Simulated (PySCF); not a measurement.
**A ladder of Hamiltonians for Ac⁸⁵⁺ (actinium, charge +85)**

Occupied: 1s1/2, 2s1/2. Hartree-Fock calculated with PySCF 2.14 in an even-tempered Gaussian basis (15 s from 27 bohr⁻², ratio 2.7; 13 p from 33 bohr⁻², ratio 2.7), Gaussian nucleus throughout. NR is non-relativistic, sf-X2C the spin-free one-electron X2C Hamiltonian, X2C adds the bare one-electron spin-orbit term, X2C-SNSO screens it by Boettger's factors, DC is four-component Dirac-Coulomb, and the Gaunt and Breit terms are added at first order (total energies over the DC spinors, levels after relaxing the spinors in that mean field). QED terms are absent. Levels marked empty are virtual spinors of this ion.

```csv
Hamiltonian,E (hartree)
NR,-9761.0070
sf-X2C,-11129.7241
X2C,-11129.7241
X2C-SNSO,-11129.7241
DC,-11137.1742
DC+Gaunt,-11123.5702
DC+Breit,-11123.8854
```

```csv
level (eV),NR,sf-X2C,X2C,X2C-SNSO,DC,DC+Gaunt,DC+Breit
1s1/2,-105300.8,-119111.1,-119111.1,-119111.1,-119287.5,-118962.5,-118966.6
2s1/2,-25624.3,-29906.9,-29906.9,-29906.9,-29930.8,-29889.6,-29893.9
2p1/2 (empty),-25116.3,-26618.0,-29271.5,-29194.3,-29225.6,-29151.3,-29160.2
2p3/2 (empty),-25116.3,-26618.0,-25677.7,-25697.0,-25701.9,-25665.3,-25674.4
3s1/2 (empty),-11096.3,-12554.6,-12554.6,-12554.6,-12561.1,-12549.7,-12551.5
```

Q: How large are the two-electron picture-change error of X2C and the Breit correction in the total energy?

A: X2C-1e lies 7.4502 hartree above Dirac-Coulomb; Gaunt adds 13.6041 and the full Breit term 13.2889 hartree.

| interval (eV) | X2C | X2C-SNSO | DC | DC+Gaunt | DC+Breit |
| --- | --- | --- | --- | --- | --- |
| 2p3/2 − 2p1/2 | 3594 | 3497 | 3524 | 3486 | 3486 |

Weight of the small component: 1s1/2 0.118, 2s1/2 0.0295, 2p1/2 0.0293, 2p3/2 0.0257, 3s1/2 0.0125.

Koopmans' value for the highest occupied level at DC+Breit: 29893.9 eV, against an ionisation energy of 29850 ± 220 eV (theoretical estimate listed by NIST; NIST Atomic Spectra Database, ionization energies); the former lacks relaxation, correlation, QED and recoil.

The whole ladder took 64 s of wall time on 1 thread of Neoverse-N1 (shared host), launched as `OMP_NUM_THREADS=1 python relrun2.py TASK.json OUT` (a driver that calls PySCF for each Hamiltonian).
